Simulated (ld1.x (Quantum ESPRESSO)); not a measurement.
Pseudopotential generation for Ra: PAW, PBE, scalar-relativistic.

| Item | Value |
| --- | --- |
| Element | Ra (Z = 88) |
| Generator | ld1.x (Quantum ESPRESSO) 7.5 |
| Type | PAW |
| Functional | PBE |
| Relativity | scalar-relativistic |
| Frozen core | [Xe] 4f14 5d10 |
| Valence charge | 10 |
| Reference configuration | 6s2 6p6 6d0 7s1.5 7p0.5 |
| Partial waves | 6s (bound): rcut 2.80, rcutus 3.15 bohr; 7s (bound): rcut 2.80, rcutus 3.15 bohr; 6p (bound): rcut 2.48, rcutus 2.62 bohr; 7p (bound): rcut 2.48, rcutus 2.62 bohr; 6d (bound, empty): rcut 3.20, rcutus 4.00 bohr; 6d channel at 0.25 Ry: rcut 3.20, rcutus 4.00 bohr; 5f channel at -0.15 Ry: rcut 3.25, rcutus 3.50 bohr |
| Local potential | all-electron potential smoothed inside 2.70 bohr (lloc = -1) |
| Core correction | a·sin(br)/r model core, default radius (ld1.x builds one for every PAW set, though the input has nlcc=.false.) |
| Augmentation charge | PSQ, inside the norm-conserving radii |

Poles of the logarithmic derivatives, all-electron (AE) and pseudo (PS). Narrow ghost or core levels that the grid stepped over were put in at their known energies. s: poles at -2.6, 0.6, 4.1 (AE) and -2.6, 0.6, 4.3 (PS) Ry. p: poles at -1.2, 1.4 (AE) and -1.2, 1.4, 4.7 (PS) Ry. d: poles at 0.2, 2.8 (AE) and -2.4, 0.2, 2.9 (PS) Ry. f: poles at 0.3, 2.0 (AE) and 0.5, 3.5 (PS) Ry. Test radius 4.33 bohr.

* Ghost test: ghost state, extra bound levels that the all-electron valence spectrum of the same l lacks: d at -32.1 eV (p not tested); a true bound ghost makes a file unfit for plane-wave use (spherical-Bessel basis up to 400 Ry, 20 bohr box)
* Configuration tests: test run stopped at test 3 of 7 (negative rho)
* Lowest eigenvalue of the overlap operator: -23.50 (p channel); it is negative, so in a basis up to 400 Ry S is not positive definite and the file is unfit for use
* Density cutoff estimated by the generator: 70 Ry

Note: ghost state, extra bound levels that the all-electron valence spectrum of the same l lacks: d at -32.1 eV (p not tested). A true bound ghost makes a file unfit for plane-wave use. Its overlap operator is not positive definite in a basis up to 400 Ry (lowest eigenvalue p -23.50), so the file is unfit for use: the generalised eigenproblem breaks down once the basis is large enough, and its test numbers describe a broken file.

Cost: the run behind this took 2 s of wall time on one thread (processor not recorded).
